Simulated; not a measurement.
Results of a calculation; reference values are marked as such.
All-electron atom: the francium ion Fr41+ in [Kr] 4d10 (the NIST ground configuration). Level of theory: scalar-relativistic Kohn-Sham, LDA (Slater exchange, VWN5 correlation), spin-polarised, spherical densities, point nucleus (a radial shooting solver on a logarithmic mesh with Libxc functionals).

Normalised radial functions P(r) = r R(r), r in bohr:

r,4p,4f
0.0009349,0.0086,0.0000
0.001188,0.0126,0.0000
0.001511,0.0186,0.0000
0.001921,0.0274,0.0000
0.002442,0.0403,0.0000
0.003104,0.0590,0.0000
0.003946,0.0860,0.0000
0.005016,0.1244,0.0000
0.006377,0.1782,0.0001
0.008106,0.2516,0.0002
0.01031,0.3483,0.0004
0.0131,0.4692,0.0009
0.01665,0.6087,0.0022
0.02117,0.7495,0.0051
0.02713,0.8583,0.0118
0.03449,0.8696,0.0262
0.04384,0.7168,0.0561
0.05574,0.3450,0.1153
0.07085,-0.2293,0.2248
0.09007,-0.8545,0.4119
0.1145,-1.2305,0.6995
0.1456,-1.0264,1.0839
0.1851,-0.1404,1.5036
0.2352,1.0713,1.8236
0.2991,1.9150,1.8785
0.3802,1.9081,1.5855
0.4833,1.2375,1.0464
0.6144,0.5163,0.5057
0.781,0.1290,0.1638
0.9929,0.0172,0.0317

4p: eigenvalue -2401.3 eV, 2 radial nodes at r = 0.0649, 0.190 bohr, <r> = 0.345 bohr, 90 % of the charge inside 0.494 bohr. 4f (empty): eigenvalue -1820.6 eV, 0 radial nodes, <r> = 0.322 bohr, 90 % of the charge inside 0.481 bohr.

The calculation behind this needed 0.24 s (wall time) on one thread (processor not recorded).
